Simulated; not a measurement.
Two isomers of C3H11BSi: A = `BC[SiH2]CC`, B = `BCC[SiH2]C`.

Gas-phase electronic energies from the program, PBE0-D4/def2-TZVP geometries. CCSD(T)/CBS is the MP2 limit (def2-TZVPP, def2-QZVPP) plus CCSD(T) − MP2 in def2-TZVPP, frozen cores. Functionals use def2-TZVPP. B3LYP here is the variant with VWN-RPA as its local correlation; programs differ in this. Each species was taken in one conformer, which may not be the lowest.

A:

```xyz
16

B    -1.158    1.841   -0.349
C    -1.631    0.389   -0.384
Si   -0.176   -0.637   -1.057
C     1.365   -0.453   -0.005
C     1.139   -0.752    1.475
H    -1.271    2.547   -1.311
H    -0.592    2.280    0.614
H    -1.847   -0.056    0.592
H    -2.443    0.181   -1.087
H    -0.616   -2.061   -1.063
H     0.111   -0.237   -2.462
H     2.130   -1.120   -0.417
H     1.752    0.564   -0.132
H     0.422   -0.054    1.916
H     2.066   -0.670    2.047
H     0.750   -1.762    1.624
```

B:

Z-matrix (Å, degrees):
```
C
C 1 1.531
B 1 1.552 2 118.5
H 1 1.103 2 111.1 3 -124.0
H 1 1.103 2 111.2 3 123.2
Si 2 1.878 1 114.3 3 178.7
H 2 1.096 1 110.0 3 -58.9
H 2 1.095 1 109.9 3 56.7
H 3 1.199 1 122.1 2 1.1
H 3 1.199 1 119.4 2 -179.1
C 6 1.873 2 111.7 1 60.9
H 6 1.493 2 108.8 1 -59.8
H 6 1.492 2 109.8 1 -177.4
H 11 1.093 6 110.9 2 59.8
H 11 1.092 6 110.8 2 179.7
H 11 1.093 6 111.3 2 -60.5
```

(1) Which is lower in electronic energy at CCSD(T)/CBS, and by how much? (Best estimate.)

(2) Give E(B) − E(A) in kcal/mol with B3LYP-D4, CCSD(T)/def2-TZVPP, r2SCAN-D4, ωB97M-V, PBE0-D4, B3LYP, HF/def2-TZVPP. (Best estimate.)

Largest T1 diagnostic: 0.010.

Answers

(1) Computed: A, by 5.9 kcal/mol.

(2) Computed: B3LYP-D4 5.9, CCSD(T)/def2-TZVPP 6.1, r2SCAN-D4 6.3, ωB97M-V 5.9, PBE0-D4 6.2, B3LYP 5.1, HF/def2-TZVPP 4.1. None reverses the order clearly.

In def2-TZVPP, CCSD(T) changes the Hartree–Fock value by +1.9 kcal/mol (the triples alone add +0.4 kcal/mol) and MP2 changes it by +2.3 kcal/mol. The D4 term adds +0.8 kcal/mol with B3LYP and +0.5 kcal/mol with PBE0; it sums over pairs of atoms, weighted by their polarisabilities, and B3LYP, whose exchange is more repulsive, gets the larger term.

Wall-clock times of runs on species here (16 atoms): PBE0-D4/def2-TZVPP single point (2 runs), 3.7 to 4.9 s each; r2SCAN-D4/def2-TZVPP single point (2 runs), 6 to 7.5 s each; B3LYP-D4/def2-TZVPP single point (2 runs), 6.5 to 8.5 s each; MP2/def2-QZVPP single point (2 runs), 36 to 49 s each; PBE0-D4/def2-TZVP relaxation (2 runs), 24 to 67 s each; CCSD(T)/def2-TZVPP single point (2 runs), 15 to 21 min each. They ran on 4 threads of Arm Neoverse V1 or Arm Neoverse V2. The hosts were shared, and the program was a development build.
